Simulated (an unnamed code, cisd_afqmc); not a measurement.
Species: C₂H₂Cl₂, charge 0, singlet. C2H2Cl2 (SMILES Cl/C=C\Cl).
B3LYP-D3(BJ)/def2-TZVP minimum from the unnamed code:
```
C
C 1 1.3247
H 1 1.0801 2 120.58
H 2 1.0801 1 120.58 3 0.00
Cl 2 1.7206 4 114.38 1 180.00
Cl 1 1.7206 3 114.38 2 180.00
```
Charge 0, spin multiplicity 1.

Total energies in cc-pV(T+d)Z, 24 correlated electrons, 12 frozen orbitals. Open shells are spin-unrestricted; no spin-orbit coupling. Correlated methods leave the cores frozen. No relativity. The Monte Carlo rows (phaseless AFQMC, CISD trial, step 0.005/hartree) carry one-sigma bars that omit the constraint's bias. Outlying blocks are dropped, and bars are widened where a walk drifts. Over all cases where full CI ran beside it in this data, AFQMC minus full CI had a median of +0.1 mEh and passed +0.4 mEh in a tenth of the cases.

```
method         program         energy (Eh)  minus AFQMC/CISD (mEh)
----------  ----------  ------------------  ----------------------
HF             unnamed          -995.93590             778.4 ± 0.4
MP2            unnamed          -996.63480              79.5 ± 0.4
CCSD           unnamed          -996.67554              38.8 ± 0.4
CCSD(T)        unnamed          -996.71089               3.5 ± 0.4
AFQMC/CISD  cisd_afqmc  -996.7143 ± 0.0004                     0.0
```
